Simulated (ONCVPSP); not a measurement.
## LDA (Perdew-Zunger) ONCV dataset for At, fully relativistic all-electron reference.

ONCVPSP 4.0.1 input, shortened (lines: element, Z, core and valence counts, functional; n l f; lmax; l rc ep ncon nbas qcut; lloc lpopt rc5 dvloc0; l nproj debl; icmod fcfact rcfact), LDA (Perdew-Zunger), fully relativistic:

```
  At 85.00   12    3        3      upf
    1    0    2.00
    2    0    2.00
    2    1    6.00
    3    0    2.00
    3    1    6.00
    3    2   10.00
    4    0    2.00
    4    1    6.00
    4    2   10.00
    4    3   14.00
    5    0    2.00
    5    1    6.00
    5    2   10.00
    6    0    2.00
    6    1    4.00
    2
    0    1.60    0.00    4    8    3.10
    1    2.20    0.00    5    9    3.30
    2    1.30    0.00    3    8   12.20
    4    4    1.15    0.00
    0    2    0.80
    1    3    3.40
    2    2    2.10
    3    5.75    1.32
```

Open shells are filled in proportion to 2j + 1.

In the s channel the program set the typed energies aside and used -1.030, 0.250 Ha.

Poles of the logarithmic derivatives, all-electron (AE) and pseudo (PS). s: poles at 3.4 (AE) and -2.2, 3.4 (PS) Ha. p3/2: poles at 1.2 (AE) and 1.2 (PS) Ha. p1/2: poles at 0.7 (AE) and 0.7 (PS) Ha. d5/2: poles at 0.6 (AE) and 0.6 (PS) Ha. d3/2: poles at 0.3 (AE) and 0.3 (PS) Ha. Test radii: s 1.62, p3/2 2.24, p1/2 2.24, d5/2 1.32, d3/2 1.32 bohr.

- Cutoffs needed: 30 Ha and 51 Ha (the cutoffs (Ha) at which the residual kinetic energy of the hardest occupied pseudo-wave falls to 1 and 0.1 mHa per electron)
- Ghost test: ghosts flagged at negative energy: s at -60.5 eV; GHOST(+) flagged for p3/2 at 149.3 eV, p1/2 at 188.8 eV; a true bound ghost makes a file unfit for plane-wave use
- Largest excitation error: +7.1 meV (all-electron minus pseudo) for 5d10 6s2 6p2, out of 4 test configurations
- rms error of d²Exc/dni dnj: 7.09 mHa without and 4.12 mHa with the model core

The ONCVPSP run behind this took 6.3 s of wall time on one thread (processor not recorded).
